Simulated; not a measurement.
Gas-phase electronic energies from the program, PBE0-D4/def2-TZVP geometries. CCSD(T)/CBS is the MP2 limit (def2-TZVPP, def2-QZVPP) plus CCSD(T) − MP2 in def2-TZVPP, frozen cores. Functionals use def2-TZVPP. HSE06 is defined as in plane-wave codes. Each species was taken in one conformer, which may not be the lowest.

Reaction (formal exchange of groups at a B–O bond): `BCBO` + `C#CCC(C)=O` → `BCBCC#C` + acetic acid

`BCBO`:

```xyz
10

B    -1.323    0.360    0.592
C     0.171    0.609    0.298
B     0.593   -0.370   -0.867
O     1.398   -1.438   -0.673
H    -1.672   -0.231    1.574
H    -2.160    0.712   -0.189
H     0.823    0.506    1.170
H     0.281    1.604   -0.155
H     0.206   -0.208   -1.989
H     1.684   -1.544    0.239
```

`C#CCC(C)=O`:

Cartesian coordinates in Å:
```
C 1.400 1.724 -1.010
C 0.483 1.343 -0.335
C -0.612 0.871 0.488
C -0.616 -0.627 0.804
C -0.004 -1.550 -0.203
O -1.132 -1.011 1.820
H 2.211 2.067 -1.607
H -0.649 1.405 1.441
H -1.565 1.073 -0.019
H -0.209 -2.583 0.069
H 1.076 -1.379 -0.243
H -0.384 -1.332 -1.205
```

`BCBCC#C`:

Z-matrix (Å, degrees):
```
B
C 1 1.804
C 1 1.687 2 117.6
H 1 1.207 2 94.4 3 110.7
H 1 1.201 2 103.8 3 -130.0
C 2 1.237 1 92.9 3 23.6
H 2 1.070 1 119.2 3 -155.4
B 3 1.497 1 90.6 2 -56.1
H 3 1.089 1 107.3 2 65.4
H 3 1.089 1 105.7 2 -175.2
C 6 1.419 2 162.1 1 1.5
H 8 1.195 3 125.0 1 -85.9
H 11 1.091 6 112.7 2 -105.6
H 11 1.089 6 113.2 2 126.3
```

`CC(=O)O`:

Z-matrix (Å, degrees):
```
C
C 1 1.495
H 1 1.092 2 109.8
H 1 1.092 2 109.8 3 117.7
H 1 1.087 2 109.6 3 -121.2
O 2 1.200 1 126.0 3 121.1
O 2 1.346 1 111.6 3 -58.9
H 7 0.968 2 106.4 1 180.0
```

| level | ΔE (kJ/mol) | difference from CCSD(T)/CBS |
| --- | --- | --- |
| BLYP-D4 | 77.7 | -10.1 |
| PBE0-D4 | 52.1 | -35.7 |
| r2SCAN0-D4 | 60.7 | -27.1 |
| HSE06-D4 | 51.5 | -36.3 |
| BHLYP-D4 | 105.4 | 17.6 |
| PBE-QIDH | 66.0 | -21.8 |
| BLYP | 90.1 | 2.3 |
| PBE0 | 56.1 | -31.7 |
| r2SCAN0 | 61.8 | -26.0 |
| BHLYP | 111.6 | 23.8 |
| CAM-B3LYP | 98.1 | 10.3 |
| LC-ωPBE | 71.7 | -16.1 |
| MP2/def2-TZVPP | 78.5 | -9.3 |
| HF/CBS(def2) | 160.7 | 72.9 |
| MP2/CBS(def2) | 80.1 | -7.7 |
| CCSD/CBS(def2) | 103.2 | 15.4 |
| CCSD(T)/CBS | 87.8 | 0 |

Largest T1 diagnostic among the species: 0.016.

From r2SCAN to r2SCAN0 (25 % exact exchange), in def2-TZVPP and without D4, ΔE moves by +9.9 kJ/mol. The D4 term adds −8.6 kJ/mol with B3LYP and −4.1 kJ/mol with PBE0; it sums over pairs of atoms, weighted by their polarisabilities, and B3LYP, whose exchange is more repulsive, gets the larger term.

B3LYP here is the variant with VWN-RPA as its local correlation; programs differ in this.

CCSD(T)/CBS has its own doubt, a few kJ/mol and more with outer-core shells, so smaller differences from it don't rank the levels.

Wall-clock times of runs on species here (8 to 14 atoms): BLYP-D4/def2-TZVPP single point (4 runs), 0.9 to 2.9 s each; BHLYP-D4/def2-TZVPP single point (4 runs), 1.1 to 3.9 s each; LC-wPBE/def2-TZVPP single point (3 runs), 1.6 to 3.4 s each; MP2/def2-QZVPP single point (4 runs), 8.5 to 38 s each; PBE0-D4/def2-TZVP relaxation (4 runs), 22 to 66 s each; PBE0-D4/def2-TZVP vibrational analysis (4 runs), 43 s to 4.3 min each. They ran on 2 to 4 threads of various Arm Neoverse and Intel Xeon processors (where recorded). Some hosts were shared with other jobs. The program was a development build.
